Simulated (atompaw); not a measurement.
# Ni: PAW (atompaw) pseudisation with LDA (PW92), scalar-relativistic reference atom.

nickel, PAW, made with atompaw 4.2.0.5 (LDA (PW92), scalar-relativistic). Core [Ne], reference 3s2 3p6 3d8 4s1 4p1. Waves: 3s (bound): rc 1.05 bohr; 4s (bound): rc 1.45 bohr; 3p (bound): rc 1.25 bohr; 4p (bound): rc 1.10 bohr; 3d (bound): rc 1.50 bohr; 3d channel at 0.75 Ry: rc 1.50 bohr. Local part: troulliermartins scheme with l = 3 at 0 Ry, radius 1.45 bohr. Core correction: smooth core density matched at 1.35 bohr. Augmentation charge: sinc compensation charge, radius 1.25 bohr; PAW radius 1.50 bohr; waves and projectors: custom rrkj gramschmidtortho.

All-electron outer shells of the reference configuration (LDA (PW92), scalar-relativistic, ld1.x):

```csv
shell,level (eV),outermost node (bohr),outermost maximum (bohr)
2s,-981.70,0.07,0.21
2p,-846.03,–,0.16
3s,-112.46,0.30,0.64
3p,-73.23,0.27,0.65
3d,-11.05,–,0.63
4s,-7.10,0.92,2.18
4p,-2.26,1.00,2.98
```

Problem. Estimate the cutoffs (Ry, on a coarse ladder) from which the occupation-weighted sum of valence levels, in a spherical-Bessel basis at the reference potential, stays within 10 and 1 mRy of its value at 400 Ry.

Solution. 70 Ry and 120 Ry.

Problem. Does the potential have ghost states?

Solution. No extra level below or beside the all-electron valence levels (s, p, d, f tested).

Problem. Is the overlap operator S = 1 + Σ q|β⟩⟨β| positive definite (Bessel basis up to 400 Ry)?

Solution. Yes: its lowest eigenvalue is 0.07 (s channel).

Timing: the atompaw run behind this took 7.7 s of wall time on one thread (processor not recorded).
